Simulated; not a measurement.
Values are calculated unless marked as measured or tabulated.
Valence configurations of Lr III (all share [Rn]). Code: a radial shooting solver on a logarithmic mesh with Libxc functionals. Model: scalar-relativistic Kohn-Sham, r2SCAN, spin-unpolarised, spherical densities, finite nucleus; meta-GGA in the generalised Kohn-Sham scheme; Fermi nuclear charge, rms radius 5.95 fm (estimated from 0.836 A^(1/3) + 0.57 fm). Order these by energy: 5f14 7s0.5 7p0.5; 5f13 6d0.5 7s1.5; 5f13.5 7s1.5; 5f14 7p1; 5f13 7s2; 5f14 7s1; 5f13 6d1 7s1; 5f13 7s1 7p1; 5f14 6d0.5 7s0.5; 5f13.5 6d0.5 7s1.

Answer. From the lowest, in eV above it: 5f14 7s1 0.000; 5f14 6d0.5 7s0.5 1.328; 5f14 7s0.5 7p0.5 3.287; 5f13.5 7s1.5 5.978; 5f14 7p1 6.509; 5f13.5 6d0.5 7s1 7.172; 5f13 7s2 13.246; 5f13 6d0.5 7s1.5 14.254; 5f13 6d1 7s1 15.265; 5f13 7s1 7p1 20.809. NIST lists [Rn] 5f14 7s1 as the ground configuration; this level of theory agrees among the configurations tried. The energies are those of spherical spin-averaged densities, not of single terms.

Time and hardware: 10 timed runs behind this needed 0.16 to 0.17 s of wall time each (median 0.16 s), on one thread (processor not recorded).
